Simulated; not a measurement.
Total energies of C2H6Cl2GeSe2 (`C[Se][Ge]([Cl])([Cl])[Se]C`).

Z-matrix (Å, degrees):
```
C
Se 1 1.957
H 1 1.087 2 110.0
H 1 1.089 2 105.6 3 -118.7
H 1 1.087 2 110.0 3 122.7
Ge 2 2.321 1 95.6 3 -61.3
Cl 6 2.162 2 110.6 1 56.1
Cl 6 2.162 2 110.7 1 -56.6
Se 6 2.321 2 111.5 1 179.8
C 9 1.957 6 95.6 2 179.8
H 10 1.089 9 105.6 6 180.0
H 10 1.087 9 110.0 6 61.3
H 10 1.087 9 110.0 6 -61.4
```

Total charge 0; spin multiplicity 1. Correlated methods include outer-core shells of Ge, Se, which these sets cover unevenly. Scalar relativity is left out up to krypton. The structure was optimised at the PBE0-D4/def2-TZVP level. It is one conformer, not always the lowest. Basis def2-TZVPP.

RPA on PBE orbitals: Hartree–Fock energy of these orbitals -7873.38479 Eh, correlation -2.39330 Eh (frozen core).

```tsv
functional	energy without D4 (Eh)	D4 term (kJ/mol)
LDA (SPW92)	-7866.83039	–
PBE	-7879.02702	-51.9
revPBE	-7879.79316	-123.2
BLYP	-7880.61472	-108.4
r2SCANh	-7880.39463	-14.0
r2SCAN0	-7880.36742	-15.6
BHLYP	-7880.44740	-76.0
LC-ωPBE	-7879.31215	–
ωB97X-V	-7879.76184	–
PBE-QIDH	-7878.19074	–
```

Task: Give the same for r2SCAN, B97M-V, PBE0, B3LYP, HSE06 (plane-wave form), CAM-B3LYP, ωB97M-V, B2PLYP. (An estimate is asked.)

Result: The calculation gave: 
```tsv
functional	energy without D4 (Eh)	D4 term (kJ/mol)
r2SCAN	-7880.41452	-12.6
B97M-V	-7879.05184	–
PBE0	-7879.32344	-45.3
B3LYP	-7880.69302	-84.8
HSE06 (plane-wave form)	-7879.31034	-43.2
CAM-B3LYP	-7880.88963	-47.8
ωB97M-V	-7880.07771	–
B2PLYP	-7879.08970	–
```

B3LYP takes the VWN-RPA correlation (the form of Gaussian; ORCA's B3LYP/G). HSE06 is the plane-wave form, built on full-range PBE exchange. The double hybrids freeze the cores in their second-order part.

LC-ωPBE has ω = 0.4 bohr⁻¹.

Wall-clock times of runs on this molecule (13 atoms): LC-wPBE/def2-TZVPP single point, 4.6 s; B97M-V/def2-TZVPP single point, 4.7 s; PBE0-D4/def2-TZVPP single point, 4.8 s; wB97M-V/def2-TZVPP single point, 8 s; PBE0-D4/def2-TZVP relaxation, 24 s; PBE0-D4/def2-TZVP vibrational analysis, 3.4 min. They ran on one NVIDIA H100 GPU, with 4 threads of AMD EPYC 7R13. The hosts and some GPUs were shared with other jobs. The program was a development build.
